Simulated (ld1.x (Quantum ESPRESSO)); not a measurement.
palladium PAW: all-electron and pseudo phase curves

ld1.x (Quantum ESPRESSO) 7.5 input, shortened:

```
&input
   title='Pd', zed=46., rel=1, dft='PBE', iswitch=3,
   config='[Kr] 4d10 5s0 5p0'
 /
 &inputp
   pseudotype=3, lpaw=.true., tm=.true., lloc=-1, rcloc=1.55,
   nlcc=.true., new_core_ps=.true., rcore=0.95,
   which_augfun='PSQ', rmatch_augfun_nc=.true.
 /
6
4S  1  0   2.00   0.00  1.25  1.40  0.0
5S  2  0   0.00   0.00  1.25  1.40  0.0
4P  2  1   6.00   0.00  1.40  1.65  0.0
5P  3  1   0.00   0.00  1.40  1.65  0.0
4D  3  2  10.00   0.00  1.25  1.45  0.0
4D  3  2   0.00   0.05  1.25  1.45  0.0
 &test
   configts(1)='4s2 4p6 4d10 5s0 5p0'
 /
```

The phase is arctan(r·u′/u) with u = r·R(r), unwrapped; energies in Ry, scanned from -8 to 5 Ry. A pole is an energy at which the radial function vanishes at the test radius. The pseudo phase is shifted by a multiple of π to meet the all-electron one at the reference energy, and phase errors are pseudo minus all-electron; the curves can meet again beyond the range given. Levels narrower than the energy grid can be missing from the lists of poles.

Q: For each channel, where are the poles, and over which energies does the pseudopotential scatter like the atom?

A:

```tsv
channel	radius (bohr)	reference energy (Ry)	poles, all-electron	poles, pseudo	unbroken range about the reference energy with phases within 0.05 rad	phase error 1 Ry above the reference energy (rad)
s	1.80	-0.24	-5.93	-5.93, 4.43	below 3.6	+0.001
p	1.80	-0.02	-3.15	-3.11, -2.26	-2.0 to 2.1	-0.005
d	1.80	-0.30	1.24	1.24	the whole range	-0.000
```

The ghost test of this file was not conclusive. Its overlap operator is not positive definite in a basis up to 400 Ry (lowest eigenvalue s -0.39, p -1.36), so the file is unfit for use: the generalised eigenproblem breaks down once the basis is large enough, and its test numbers describe a broken file.

Phases in the s channel:

```
E (Ry)  all-electron  pseudo
 -8.00         1.282   1.282
 -7.52         1.228   1.228
 -7.04         1.084   1.085
 -6.56        -0.165  -0.164
 -6.08        -1.500  -1.500
 -5.60        -1.652  -1.652
 -5.12        -1.711  -1.710
 -4.64        -1.746  -1.746
 -4.16        -1.774  -1.774
 -3.68        -1.798  -1.798
 -3.20        -1.822  -1.822
 -2.72        -1.848  -1.848
 -2.24        -1.876  -1.876
 -1.76        -1.909  -1.909
 -1.28        -1.949  -1.949
 -0.80        -2.000  -2.000
 -0.32        -2.066  -2.066
  0.16        -2.157  -2.157
  0.64        -2.290  -2.290
  1.12        -2.494  -2.492
  1.60        -2.809  -2.801
  2.08        -3.239  -3.220
  2.56        -3.668  -3.639
  3.04        -3.982  -3.945
  3.52        -4.184  -4.137
  4.00        -4.316  -4.232
  4.48        -4.406  -4.880
  4.96        -4.472  -7.661
```

Time and hardware: the run behind this needed 2.7 s of wall time on one thread (processor not recorded).
